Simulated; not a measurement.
## Nudged elastic band run: C2H6SiZn

Input:

```yaml
crystal:
  periodic: [false, false, false]
  atoms:
    - { symbol: C, position_ang: [-0.452323, 0.215303, -0.348278] }
    - { symbol: C, position_ang: [-0.736879, -1.258956, -0.017331] }
    - { symbol: Zn, position_ang: [1.208786, -1.471413, 0.485674] }
    - { symbol: Si, position_ang: [1.26175, 0.900196, 0.341391] }
    - { symbol: H, position_ang: [-0.389827, 0.361596, -1.440054] }
    - { symbol: H, position_ang: [-1.240828, 0.88997, 0.033625] }
    - { symbol: H, position_ang: [-1.159041, -1.837865, -0.850256] }
    - { symbol: H, position_ang: [-1.376907, -1.38433, 0.869924] }
    - { symbol: H, position_ang: [1.045802, 1.722578, 1.579973] }
    - { symbol: H, position_ang: [1.922467, 1.811821, -0.651669] }
basis:
  gaussian: { orbitals: def2-SVP }
hamiltonian:
  xc: pbe0
neb:
  order_check: false
  images: 7
  f_tol: 0.05
  max_iterations: 60
  final_atoms:
    - { symbol: C, position_ang: [0.25015906, -0.51314544, -0.35358698] }
    - { symbol: C, position_ang: [-1.21890856, -0.58283294, -0.0369476] }
    - { symbol: Zn, position_ang: [2.07464534, -1.17223655, 0.18038806] }
    - { symbol: Si, position_ang: [1.32714161, 1.03392408, 0.23645081] }
    - { symbol: H, position_ang: [-1.40948104, -0.53113827, 1.0461493] }
    - { symbol: H, position_ang: [0.43127837, -0.63669808, -1.44297878] }
    - { symbol: H, position_ang: [-1.67353554, -1.51754436, -0.40817107] }
    - { symbol: H, position_ang: [-1.7816072, 0.24842241, -0.50649401] }
    - { symbol: H, position_ang: [1.02685932, 1.24687479, 1.69651639] }
    - { symbol: H, position_ang: [1.05644864, 2.37327436, -0.40832713] }
  initial_path:
    images:
      - { positions_ang: [[-0.452323, 0.215303, -0.348278], [-0.736879, -1.258956, -0.017331], [1.208786, -1.471413, 0.485674], [1.26175, 0.900196, 0.341391], [-0.389827, 0.361596, -1.440054], [-1.240828, 0.88997, 0.033625], [-1.159041, -1.837865, -0.850256], [-1.376907, -1.38433, 0.869924], [1.045802, 1.722578, 1.579973], [1.922467, 1.811821, -0.651669]] }
      - { positions_ang: [[-0.41201418, 0.21940292, -0.39778745], [-0.75989208, -1.19638109, 0.01051643], [1.29496606, -1.47222919, 0.22186923], [1.24617668, 0.91717047, 0.35188144], [-0.27484338, 0.01369948, -1.31490701], [-1.21941165, 0.92907849, -0.11587929], [-1.26722193, -1.74528184, -0.76874215], [-1.3316791, -1.23324266, 0.9276794], [0.96585372, 1.6104338, 1.63766188], [1.84106584, 1.90624961, -0.54929348]] }
      - { positions_ang: [[-0.37170535, 0.22350285, -0.4472969], [-0.78290515, -1.13380618, 0.03836385], [1.38114612, -1.47304537, -0.04193554], [1.23060337, 0.93414495, 0.36237187], [-0.15985975, -0.33419704, -1.18976002], [-1.1979953, 0.96818699, -0.26538357], [-1.37540285, -1.65269868, -0.68722829], [-1.28645121, -1.08215533, 0.9854348], [0.88590545, 1.4982896, 1.69535077], [1.75966469, 2.00067822, -0.44691797]] }
      - { positions_ang: [[-0.33139653, 0.22760277, -0.49680635], [-0.80591823, -1.07123127, 0.06621128], [1.46732617, -1.47386156, -0.30574031], [1.21503005, 0.95111942, 0.37286231], [-0.04487613, -0.68209356, -1.06461303], [-1.17657895, 1.00729548, -0.41488786], [-1.48358378, -1.56011553, -0.60571444], [-1.24122331, -0.93106799, 1.0431902], [0.80595717, 1.38614539, 1.75303965], [1.67826353, 2.09510683, -0.34454245]] }
      - { positions_ang: [[-0.2910877, 0.23170269, -0.54631581], [-0.82893131, -1.00865636, 0.09405871], [1.55350623, -1.47467774, -0.56954508], [1.19945674, 0.9680939, 0.38335274], [0.07010749, -1.02999008, -0.93946604], [-1.15516259, 1.04640398, -0.56439215], [-1.59176471, -1.46753237, -0.52420059], [-1.19599541, -0.77998065, 1.10094561], [0.72600889, 1.27400119, 1.81072854], [1.59686238, 2.18953545, -0.24216694]] }
      - { positions_ang: [[-0.15577601, 0.04549066, -0.4981336], [-0.92642562, -0.90220051, 0.06130713], [1.68379101, -1.39906744, -0.38206179], [1.23137796, 0.98455144, 0.34662726], [-0.29978964, -0.90527713, -0.44306221], [-0.75855235, 0.62562846, -0.7840388], [-1.61220742, -1.48003537, -0.49519321], [-1.34239836, -0.52287989, 0.6990857], [0.8012215, 1.26721959, 1.7821755], [1.46175894, 2.23547017, -0.28370698]] }
      - { positions_ang: [[-0.02046432, -0.14072137, -0.44995139], [-1.02391994, -0.79574465, 0.02855555], [1.81407578, -1.32345715, -0.19457851], [1.26329918, 1.00100899, 0.30990178], [-0.66968677, -0.78056417, 0.05334163], [-0.36194211, 0.20485295, -1.00368546], [-1.63265013, -1.49253836, -0.46618583], [-1.48880131, -0.26577912, 0.2972258], [0.87643411, 1.26043799, 1.75362247], [1.32665551, 2.2814049, -0.32524703]] }
      - { positions_ang: [[0.11484737, -0.32693341, -0.40176918], [-1.12141425, -0.6892888, -0.00419602], [1.94436056, -1.24784685, -0.00709522], [1.2952204, 1.01746653, 0.27317629], [-1.03958391, -0.65585122, 0.54974547], [0.03466813, -0.21592257, -1.22333212], [-1.65309283, -1.50504136, -0.43717845], [-1.63520426, -0.00867836, -0.10463411], [0.95164671, 1.25365639, 1.72506943], [1.19155208, 2.32733963, -0.36678708]] }
      - { positions_ang: [[0.25015906, -0.51314544, -0.35358698], [-1.21890856, -0.58283294, -0.0369476], [2.07464534, -1.17223655, 0.18038806], [1.32714161, 1.03392408, 0.23645081], [-1.40948104, -0.53113827, 1.0461493], [0.43127837, -0.63669808, -1.44297878], [-1.67353554, -1.51754436, -0.40817107], [-1.7816072, 0.24842241, -0.50649401], [1.02685932, 1.24687479, 1.69651639], [1.05644864, 2.37327436, -0.40832713]] }
```

Command:

```bash
$ dft run input.yaml --threads 2 --pin off --max-ram 3072MiB --backend cpu --events-out ev --progress --plain --runs-dir out
```

Output, in part (warnings, iteration lines):

```
NEB end point (image 0): max|allowed force component| = 1.813e-2 eV/Å (the criterion of neb.relax_end_points is 1.000e-2)
NEB end point (image 8): max|allowed force component| = 8.085e-3 eV/Å (the criterion of neb.relax_end_points is 1.000e-2)
NEB iter   1: max|band force component| = 4.122e2 eV/Å  barrier→ = 82.8607 eV  barrier← = 81.7153 eV  Δτ_max = 0.2000 Å  (326 SCF iters)
NEB iter   2: max|band force component| = 1.266e2 eV/Å  barrier→ = 38.2618 eV  barrier← = 37.1164 eV  Δτ_max = 0.2000 Å  (260 SCF iters)
NEB iter   3: max|band force component| = 6.909e1 eV/Å  barrier→ = 24.5166 eV  barrier← = 23.3712 eV  Δτ_max = 0.2000 Å  (257 SCF iters)
NEB iter   4: max|band force component| = 5.137e1 eV/Å  barrier→ = 15.5685 eV  barrier← = 14.4232 eV  Δτ_max = 0.1958 Å  (246 SCF iters)
NEB iter   5: max|band force component| = 2.764e1 eV/Å  barrier→ = 9.1464 eV  barrier← = 8.0010 eV  Δτ_max = 0.1981 Å  (246 SCF iters)
NEB iter   6: max|band force component| = 1.284e1 eV/Å  barrier→ = 5.3374 eV  barrier← = 4.1921 eV  Δτ_max = 0.1973 Å  (248 SCF iters)
NEB iter   7: max|band force component| = 5.261e0 eV/Å  barrier→ = 3.4331 eV  barrier← = 2.2878 eV  Δτ_max = 0.2000 Å  (250 SCF iters)
NEB iter   8: max|band force component| = 5.404e0 eV/Å  barrier→ = 5.4760 eV  barrier← = 4.3306 eV  Δτ_max = 0.1024 Å  (253 SCF iters)
NEB iter   9: max|band force component| = 3.460e0 eV/Å  barrier→ = 3.4812 eV  barrier← = 2.3358 eV  Δτ_max = 0.2000 Å  (248 SCF iters)
NEB iter  10: max|band force component| = 2.718e0 eV/Å  barrier→ = 3.0160 eV  barrier← = 1.8707 eV  Δτ_max = 0.1984 Å  (274 SCF iters)
NEB iter  11: max|band force component| = 1.699e0 eV/Å  barrier→ = 2.9620 eV  barrier← = 1.8167 eV  Δτ_max = 0.1978 Å  (270 SCF iters)
NEB iter  12: max|band force component| = 1.290e0 eV/Å  barrier→ = 2.9757 eV  barrier← = 1.8304 eV  Δτ_max = 0.1976 Å  (271 SCF iters)
NEB iter  13: max|band force component| = 1.211e0 eV/Å  barrier→ = 2.9144 eV  barrier← = 1.7691 eV  Δτ_max = 0.1977 Å  (287 SCF iters)
NEB iter  14: max|band force component| = 1.503e0 eV/Å  barrier→ = 2.7646 eV  barrier← = 1.6192 eV  Δτ_max = 0.1984 Å  (285 SCF iters)
NEB iter  15: max|band force component| = 1.916e0 eV/Å  barrier→ = 2.6726 eV  barrier← = 1.5273 eV  Δτ_max = 0.0993 Å  (279 SCF iters)
NEB iter  16: max|band force component| = 2.206e0 eV/Å  barrier→ = 2.6409 eV  barrier← = 1.4956 eV  Δτ_max = 0.0499 Å  (287 SCF iters)
NEB iter  17: max|band force component| = 2.256e0 eV/Å  barrier→ = 2.6084 eV  barrier← = 1.4630 eV  Δτ_max = 0.1006 Å  (260 SCF iters)
NEB iter  18: max|band force component| = 2.065e0 eV/Å  barrier→ = 2.5245 eV  barrier← = 1.3791 eV  Δτ_max = 0.1999 Å  (262 SCF iters)
NEB iter  19: max|band force component| = 1.687e0 eV/Å  barrier→ = 2.3671 eV  barrier← = 1.2217 eV  Δτ_max = 0.2000 Å  (257 SCF iters)
NEB iter  20: max|band force component| = 2.060e0 eV/Å  barrier→ = 2.1846 eV  barrier← = 1.0393 eV  Δτ_max = 0.1001 Å  (240 SCF iters)
NEB iter  21: max|band force component| = 2.173e0 eV/Å  barrier→ = 2.0434 eV  barrier← = 0.8980 eV  Δτ_max = 0.1000 Å  (235 SCF iters)
NEB iter  22: max|band force component| = 2.303e0 eV/Å  barrier→ = 1.8777 eV  barrier← = 0.7323 eV  Δτ_max = 0.2000 Å  (238 SCF iters)
NEB iter  23: max|band force component| = 2.508e0 eV/Å  barrier→ = 1.7329 eV  barrier← = 0.5876 eV  Δτ_max = 0.1993 Å  (241 SCF iters)
NEB iter  24: max|band force component| = 2.486e0 eV/Å  barrier→ = 1.6948 eV  barrier← = 0.5495 eV  Δτ_max = 0.1985 Å  (258 SCF iters)
NEB iter  25: max|band force component| = 1.639e0 eV/Å  barrier→ = 1.6460 eV  barrier← = 0.5007 eV  Δτ_max = 0.2000 Å  (250 SCF iters)
NEB iter  26: max|band force component| = 2.139e0 eV/Å  barrier→ = 1.7487 eV  barrier← = 0.6034 eV  Δτ_max = 0.1987 Å  (253 SCF iters)
NEB iter  27: max|band force component| = 2.587e0 eV/Å  barrier→ = 1.9769 eV  barrier← = 0.8316 eV  Δτ_max = 0.1984 Å  (251 SCF iters)
NEB iter  28: max|band force component| = 2.760e0 eV/Å  barrier→ = 2.3394 eV  barrier← = 1.1940 eV  Δτ_max = 0.2000 Å  (246 SCF iters)
NEB iter  29: max|band force component| = 3.263e0 eV/Å  barrier→ = 2.7658 eV  barrier← = 1.6205 eV  Δτ_max = 0.2000 Å  (225 SCF iters)
NEB iter  30: max|band force component| = 2.490e0 eV/Å  barrier→ = 3.7188 eV  barrier← = 2.5735 eV  Δτ_max = 0.2000 Å  (223 SCF iters)
NEB iter  31: max|band force component| = 2.366e0 eV/Å  barrier→ = 4.2754 eV  barrier← = 3.1301 eV  Δτ_max = 0.1995 Å  (220 SCF iters)
NEB iter  32: max|band force component| = 2.099e0 eV/Å  barrier→ = 4.4324 eV  barrier← = 3.2871 eV  Δτ_max = 0.2000 Å  (237 SCF iters)
NEB iter  33: max|band force component| = 2.152e0 eV/Å  barrier→ = 4.6210 eV  barrier← = 3.4756 eV  Δτ_max = 0.1985 Å  (227 SCF iters)
NEB iter  34: max|band force component| = 1.993e0 eV/Å  barrier→ = 4.6430 eV  barrier← = 3.4976 eV  Δτ_max = 0.1953 Å  (226 SCF iters)
NEB iter  35: max|band force component| = 2.398e0 eV/Å  barrier→ = 4.5758 eV  barrier← = 3.4305 eV  Δτ_max = 0.1013 Å  (241 SCF iters)
NEB iter  36: max|band force component| = 2.473e0 eV/Å  barrier→ = 4.4084 eV  barrier← = 3.2630 eV  Δτ_max = 0.2000 Å  (241 SCF iters)
NEB iter  37: max|band force component| = 2.608e0 eV/Å  barrier→ = 3.9370 eV  barrier← = 2.7916 eV  Δτ_max = 0.1004 Å  (242 SCF iters)
NEB iter  38: max|band force component| = 1.504e0 eV/Å  barrier→ = 3.5697 eV  barrier← = 2.4244 eV  Δτ_max = 0.2000 Å  (241 SCF iters)
NEB iter  39: max|band force component| = 1.851e0 eV/Å  barrier→ = 3.1569 eV  barrier← = 2.0116 eV  Δτ_max = 0.2000 Å  (247 SCF iters)
NEB iter  40: max|band force component| = 1.916e0 eV/Å  barrier→ = 2.6123 eV  barrier← = 1.4670 eV  Δτ_max = 0.2000 Å  (243 SCF iters)
NEB iter  41: max|band force component| = 1.407e0 eV/Å  barrier→ = 2.3301 eV  barrier← = 1.1848 eV  Δτ_max = 0.1993 Å  (248 SCF iters)
NEB iter  42: max|band force component| = 1.314e0 eV/Å  barrier→ = 2.1875 eV  barrier← = 1.0422 eV  Δτ_max = 0.2000 Å  (246 SCF iters)
NEB iter  43: max|band force component| = 9.048e-1 eV/Å  barrier→ = 2.4913 eV  barrier← = 1.3460 eV  Δτ_max = 0.2000 Å  (251 SCF iters)
NEB iter  44: max|band force component| = 9.316e-1 eV/Å  barrier→ = 3.4682 eV  barrier← = 2.3228 eV  Δτ_max = 0.1003 Å  (248 SCF iters)
NEB iter  45: max|band force component| = 1.009e0 eV/Å  barrier→ = 3.9787 eV  barrier← = 2.8334 eV  Δτ_max = 0.1006 Å  (255 SCF iters)
NEB iter  46: max|band force component| = 1.298e0 eV/Å  barrier→ = 4.3398 eV  barrier← = 3.1945 eV  Δτ_max = 0.1002 Å  (247 SCF iters)
NEB iter  47: max|band force component| = 1.098e0 eV/Å  barrier→ = 4.4166 eV  barrier← = 3.2712 eV  Δτ_max = 0.2000 Å  (239 SCF iters)
NEB iter  48: max|band force component| = 9.059e-1 eV/Å  barrier→ = 3.8440 eV  barrier← = 2.6986 eV  Δτ_max = 0.2000 Å  (243 SCF iters)
NEB iter  49: max|band force component| = 9.833e-1 eV/Å  barrier→ = 3.4347 eV  barrier← = 2.2893 eV  Δτ_max = 0.1008 Å  (245 SCF iters)
NEB iter  50: max|band force component| = 7.808e-1 eV/Å  barrier→ = 3.3564 eV  barrier← = 2.2111 eV  Δτ_max = 0.1019 Å  (226 SCF iters)
NEB iter  51: max|band force component| = 8.631e-1 eV/Å  barrier→ = 3.2319 eV  barrier← = 2.0865 eV  Δτ_max = 0.1010 Å  (228 SCF iters)
NEB iter  52: max|band force component| = 1.077e0 eV/Å  barrier→ = 2.9310 eV  barrier← = 1.7857 eV  Δτ_max = 0.1018 Å  (227 SCF iters)
NEB iter  53: max|band force component| = 1.374e0 eV/Å  barrier→ = 2.6019 eV  barrier← = 1.4566 eV  Δτ_max = 0.1014 Å  (219 SCF iters)
NEB iter  54: max|band force component| = 1.415e0 eV/Å  barrier→ = 2.2543 eV  barrier← = 1.1090 eV  Δτ_max = 0.1005 Å  (238 SCF iters)
NEB iter  55: max|band force component| = 1.012e0 eV/Å  barrier→ = 1.9405 eV  barrier← = 0.7952 eV  Δτ_max = 0.1011 Å  (220 SCF iters)
NEB iter  56: max|band force component| = 7.902e-1 eV/Å  barrier→ = 1.6813 eV  barrier← = 0.5360 eV  Δτ_max = 0.2000 Å  (221 SCF iters)
NEB iter  57: max|band force component| = 4.496e-1 eV/Å  barrier→ = 1.7463 eV  barrier← = 0.6009 eV  CI = image 7  Δτ_max = 0.2000 Å  (240 SCF iters)
NEB iter  58: max|band force component| = 6.416e-1 eV/Å  barrier→ = 1.6758 eV  barrier← = 0.5304 eV  CI = image 7  Δτ_max = 0.1016 Å  (238 SCF iters)
NEB iter  59: max|band force component| = 1.201e0 eV/Å  barrier→ = 1.7714 eV  barrier← = 0.6261 eV  CI = image 2  Δτ_max = 0.1008 Å  (253 SCF iters)
NEB iter  60: max|band force component| = 8.262e-1 eV/Å  barrier→ = 1.7416 eV  barrier← = 0.5963 eV  CI = image 7  Δτ_max = 0.2000 Å  (242 SCF iters)
Error: NEB band did not converge after 60 iterations: max|band force component| = 8.26e-1 eV/Å (threshold 5.0e-2); raise `neb.max_iterations` in a new run, which can start from the last band evaluated (`neb.initial_path`, with `crystal.atoms` and `neb.final_atoms` set to its first and last images), …
```

It did not converge within its limit. The band didn't meet its force threshold, so its energies are provisional: the largest band force was still 0.83 eV/Å, and over the last iterations the top moved between 1.68 and 1.77 eV. Neighbouring images lie up to 5.3 Å apart, so the band is torn or far too coarse. Inner images lie below an end point, which means an intermediate or an end that isn't the lowest structure nearby. The orbitals stay closed-shell, which can raise the energy where a bond breaks towards radicals; this wasn't checked here.

Final band (atoms are numbered from 1 in the order of the input):

```csv
image,path coordinate (Å),energy (kJ/mol),C1–H5 (Å),C2–Zn3 (Å),C2–H5 (Å)
0,0.00,0.0,1.10,2.02,2.18
1,5.07,-11.5,1.10,4.46,2.25
2,10.14,163.8,1.10,3.94,2.26
3,15.39,12.1,1.10,5.01,2.20
4,20.66,-23.9,2.78,6.87,3.94
5,25.88,150.3,1.12,5.56,2.16
6,30.97,38.2,2.16,6.86,1.10
7,36.05,168.0,2.19,2.91,1.15
8,40.80,110.5,2.17,3.35,1.10
```

The run took 22 min on 2 threads of Arm Neoverse V2, on a shared host, peak memory 0.26 GiB.
